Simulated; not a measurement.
Values are calculated unless marked as measured or tabulated.
All-electron atom: the einsteinium ion Es2+ in [Rn] 5f9.5 6d1.5 (fractional occupations, a model configuration). Code: a radial shooting solver on a logarithmic mesh with Libxc functionals. Model: Dirac Kohn-Sham, LDA (Slater exchange, Perdew-Wang correlation), spin-unpolarised, spherical densities, finite nucleus; open shells are shared between the two j in proportion to 2j + 1; Fermi nuclear charge, rms radius 5.85 fm (estimated from 0.836 A^(1/3) + 0.57 fm).

Unscreened Slater integrals over Kohn-Sham orbitals (cm^-1). Large and small components are both included.

\begin{tabular}{lr}
integral & value \\ \hline
F0(6d5/2,6d5/2) & 78713 \\
F2(6d5/2,6d5/2) & 41674 \\
F4(6d5/2,6d5/2) & 27623 \\
F0(6d5/2,6d3/2) & 80653 \\
F2(6d5/2,6d3/2) & 42584 \\
G2(6d5/2,6d3/2) & 42470 \\
G4(6d5/2,6d3/2) & 28160 \\
F0(6d5/2,5f7/2) & 98241 \\
F2(6d5/2,5f7/2) & 29776 \\
F4(6d5/2,5f7/2) & 15261 \\
G1(6d5/2,5f7/2) & 15384 \\
G3(6d5/2,5f7/2) & 11754 \\
G5(6d5/2,5f7/2) & 8907.1 \\
F0(6d5/2,5f5/2) & 98598 \\
F2(6d5/2,5f5/2) & 29000 \\
F4(6d5/2,5f5/2) & 14639 \\
G1(6d5/2,5f5/2) & 14011 \\
G3(6d5/2,5f5/2) & 10919 \\
G5(6d5/2,5f5/2) & 8330.2 \\
F0(6d3/2,6d3/2) & 82781 \\
F2(6d3/2,6d3/2) & 43774 \\
F0(6d3/2,5f7/2) & 102730 \\
F2(6d3/2,5f7/2) & 32811 \\
G3(6d3/2,5f7/2) & 13736 \\
G5(6d3/2,5f7/2) & 10347 \\
F0(6d3/2,5f5/2) & 103140 \\
F2(6d3/2,5f5/2) & 32013 \\
G1(6d3/2,5f5/2) & 16805 \\
G3(6d3/2,5f5/2) & 12815 \\
F0(5f7/2,5f7/2) & 181390 \\
F2(5f7/2,5f7/2) & 89687 \\
F4(5f7/2,5f7/2) & 58490 \\
F6(5f7/2,5f7/2) & 42928 \\
F0(5f7/2,5f5/2) & 183970 \\
F2(5f7/2,5f5/2) & 91041 \\
F4(5f7/2,5f5/2) & 59414 \\
G2(5f7/2,5f5/2) & 90892 \\
G4(5f7/2,5f5/2) & 59335 \\
G6(5f7/2,5f5/2) & 43569 \\
F0(5f5/2,5f5/2) & 186660 \\
F2(5f5/2,5f5/2) & 92528 \\
F4(5f5/2,5f5/2) & 60447 \\
\end{tabular}

Cost: the run behind this needed 0.28 s on one thread of Arm Neoverse N1. The host was shared, so the time is rough.
